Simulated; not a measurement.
Input (B3LYP-D3(BJ)/def2-TZVP):

Input:
```yaml
crystal:
  periodic: [false, false, false]
  atoms:
    - {symbol: Y, position_ang: [-0.00618721, -0.00690325, 0.02223651]}
    - {symbol: O, position_ang: [-1.21831552, -1.68963469, 0.33138534]}
    - {symbol: H, position_ang: [-1.99469760, -1.66927763, -0.24426493]}
    - {symbol: O, position_ang: [-0.56036786, 1.43856618, -1.39144544]}
    - {symbol: H, position_ang: [0.08699189, 2.15486130, -1.42846736]}
    - {symbol: O, position_ang: [1.76018765, 0.22684386, 1.12551010]}
    - {symbol: H, position_ang: [1.88554708, -0.51009530, 1.73840340]}
basis:
  gaussian:
    orbitals: def2-TZVP
hamiltonian:
  xc: b3lyp
  dispersion: d3bj
total_charge: -1
magnetization: {spin_polarized: true, initial_magnetization: 1}
relax: {f_tol: 0.002, max_steps: 150}
```

End of the output:

```
integrals: 0.06 GiB planned
952 factors; their error is unknown
mean field: 0.73 GiB planned
mean field -7241.69057383 eV, -266.1272199943 hartree, gradient 1.5e-5 eV, S^2 0.750333; 0 other end points of the search recorded, 0 dependent functions left out
the calculation of the forces begins
reference -7241.69086425 eV, -266.1272306669 hartree; 20, 19 occupied and 131, 132 virtual orbitals, 952 factors
relax step  13: F+E_penalty+E_count = -7241.86439617 eV  Δ(F+E_penalty+E_count) = +2.040e-6 eV  max|allowed force component| = 9.079e-3 eV/Å  Δτ_max = 0.0017 Å  (26 SCF iters, rejected (line search))
these checks for a lower state are left out or cut short: starts, cluster_reference, orbital_swaps, neighbouring_geometries, increment
integrals: 0.06 GiB planned
952 factors; their error is unknown
mean field: 0.73 GiB planned
mean field -7241.69058823 eV, -266.1272205234 hartree, gradient 1.3e-5 eV, S^2 0.750333; 0 other end points of the search recorded, 0 dependent functions left out
the calculation of the forces begins
reference -7241.69087866 eV, -266.1272311964 hartree; 20, 19 occupied and 131, 132 virtual orbitals, 952 factors
relax step  14: F+E_penalty+E_count = -7241.86439940 eV  Δ(F+E_penalty+E_count) = -1.191e-6 eV  max|allowed force component| = 3.838e-4 eV/Å  Δτ_max = 0.0008 Å  (25 SCF iters, accepted)
integrals: 0.06 GiB planned
952 factors; their error is unknown
mean field: 0.73 GiB planned
mean field -7241.69058823 eV, -266.1272205234 hartree, gradient 1.4e-5 eV, S^2 0.750333; 1 other end points of the search recorded, 0 dependent functions left out
the calculation of the forces begins
reference -7241.69087866 eV, -266.1272311964 hartree; 20, 19 occupied and 131, 132 virtual orbitals, 952 factors
Total energy: -7241.86468982 eV, -266.1336186388 hartree
Atom 0 at    -0.321350     0.298795     0.460137 Å, force    -0.000335    -0.000092    -0.000070 eV/Å
Atom 1 at    -1.298725    -1.539948     0.216203 Å, force    -0.000098     0.000085    -0.000014 eV/Å
Atom 2 at    -1.946268    -1.981673    -0.331880 Å, force     0.000384     0.000030     0.000191 eV/Å
Atom 3 at    -0.406601     1.487175    -1.264837 Å, force     0.000078     0.000175    -0.000025 eV/Å
Atom 4 at     0.090269     2.139715    -1.756858 Å, force     0.000091    -0.000174     0.000145 eV/Å
Atom 5 at     1.632112     0.079556     1.188854 Å, force     0.000145    -0.000058     0.000031 eV/Å
Atom 6 at     2.203721    -0.539258     1.641738 Å, force    -0.000265     0.000034    -0.000257 eV/Å
Dipole moment:     0.379271    -0.368622    -0.527074 e Å
```
